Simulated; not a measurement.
Reactions of `O[SiH2][SnH2][SiH3]`.

Calculated with an electronic-structure code (gas phase, PBE0-D4/def2-TZVP geometries, no zero-point term in ΔE). CBS: MP2 limit from def2 TZ/QZ plus the TZ coupled-cluster correction, frozen cores. This one scheme is used for every species. DFT in def2-TZVPP. Elements past krypton have def2 core potentials. For Ge, Sn outer-core shells are correlated without core-valence functions, which leaves a few kJ/mol of doubt a bond. Scalar relativity is left out up to krypton. Each species was taken in one conformer, which may not be the lowest. Close contacts that the SMILES don't draw, and that count in the energies: Cl···B 2.13 Å in `BC(C)Cl`.

| reaction | B2PLYP (kJ/mol) | PBE-D4 (kJ/mol) | PBE0-D4 (kJ/mol) |
| --- | --- | --- | --- |
| `O[SiH2][SnH2][SiH3]` + `C[SiH2]O[SiH3]` → `[CH3][SnH2][SiH3]` + `O[SiH2][SiH2]O[SiH3]` | 62 | 56 | 60 |
| `O[SiH2][SnH2][SiH3]` + `C[SiH2]N[SiH3]` → `C[SiH2]N[SiH2]O` + `[SiH3][SnH2][SiH3]` | -34 | -34 | -35 |
| `O[SiH2][SnH2][SiH3]` + `CC(=N)O` → `CC(=N)O[SiH2]O` + `[SiH3][SnH3]` | -96 | -75 | -81 |
| `O[SiH2][SnH2][SiH3]` + `C[SiH]1NCS1` → `[SiH3][SiH]1NCS1` + `[CH3][SnH2][SiH2]O` | 63 | 59 | 63 |
| `O[SiH2][SnH2][SiH3]` + `N=CCCl` → `[SiH3][SnH2][CH2]Cl` + `N=C[SiH2]O` | 28 | 39 | 39 |
| `O[SiH2][SnH2][SiH3]` + CH₃NH₂ → `CN[SiH2]O` + `[SiH3][SnH3]` | -50 | -34 | -39 |
| `O[SiH2][SnH2][SiH3]` + `O=CC(O)S` → `[SiH3][SnH2][SH]` + `O=CC(O)[SiH2]O` | -81 | -68 | -73 |
| `O[SiH2][SnH2][SiH3]` + `BC(C)Cl` → `BC([SiH3])Cl` + `[CH3][SnH2][SiH2]O` | 21 | 36 | 33 |
| `O[SiH2][SnH2][SiH3]` + `[SH][GeH3]` → `O[SiH2][S][GeH3]` + `[SiH3][SnH3]` | -52 | -47 | -50 |
| `O[SiH2][SnH2][SiH3]` + `Cl[SiH](Cl)Cl` → `[SiH3][SnH2][Cl]` + `O[SiH2][SiH](Cl)Cl` | 29 | 26 | 28 |

Problem. Give the CCSD(T)/CBS values in the same order. (Best estimate.)

Solution. The calculation gave: 60, -35, -92, 62, 25, -45, -80, 20, -52, 30 kJ/mol.

Largest T1 diagnostic: 0.015, for `O=CC(O)S`.

Wall-clock times of runs on species here (5 to 14 atoms): PBE-D4/def2-TZVPP single point (28 runs), 1 to 6 s each on 2 to 4 threads, plus one NVIDIA H100 GPU for 2 of the runs; PBE0-D4/def2-TZVP vibrational analysis (19 runs), 25 s to 6.1 min each on 2 to 4 threads. They ran on various AMD EPYC, Arm Neoverse and Intel Xeon processors (where recorded). Some hosts and some GPUs were shared, and the program was a development build.
